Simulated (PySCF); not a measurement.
Zr(C5H4OMe)Cl3, C₆H₇Cl₃OZr (singlet state).
Bonds: Zr1–C2, Zr1–C5, Zr1–C6, Zr1–C7, Zr1–C8, Zr1–Cl16, Zr1–Cl17, Zr1–Cl18, C2–O3, C2–C5, C2–C8, O3–C4, C5–C6, C6–C7, C7–C8. Hydrogens: H9, H10, H11 on C4; H12 on C5; H13 on C6; H14 on C7; H15 on C8.

The closed-shell ground state was solved at several levels (PySCF, density fitting, gas phase). Isolated species at its PBE0-D3(BJ)/def2-SVP geometry, gas phase. Atoms past krypton carry effective core potentials; spin–orbit coupling is left out.

```
                          level  basis functions  HOMO (eV)  LUMO (eV)  gap (eV)  dipole (D)
PBE0/pcSseg-1 (def2-TZVP on Zr)              266      -7.31      -2.09      5.22        4.92
 KT2/pcSseg-1 (def2-TZVP on Zr)              266      -6.24      -2.94      3.30        4.74
```

(1) What might B3LYP/def2-SVPD (314 basis functions) give for the same quantities?

(2) Over all these levels, which gives the widest orbital gap and which the narrowest?

(3) How far do the dipole and the HOMO energy spread over the levels?

Results:

(1) HOMO -7.06 eV, LUMO -2.27 eV, gap 4.79 eV, dipole 4.74 D.

(2) PBE0/pcSseg-1 (def2-TZVP on Zr) (global hybrid, 25 % exact exchange) has the widest, 5.22 eV, and KT2/pcSseg-1 (def2-TZVP on Zr) (GGA) the narrowest, 3.30 eV. The two share the basis. From the narrowest to the widest the HOMO moves by -1.07 eV and the LUMO by +0.85 eV.

(3) The dipole runs from 4.74 to 4.92 D (mean 4.80 D) and the HOMO from -7.31 to -6.24 eV.

Wall-clock times with 18 atoms in the input: PBE0/pcSseg-1 Zr:def2-TZVP NMR shielding, 4.3 min; KT2/pcSseg-1 Zr:def2-TZVP NMR shielding, 4.7 min; TDDFT B3LYP/def2-SVPD, 5.6 min. They ran on one thread of Intel Xeon at 2.5 GHz. This isn't a like-for-like benchmark. The hosts were shared, so the times are rough.
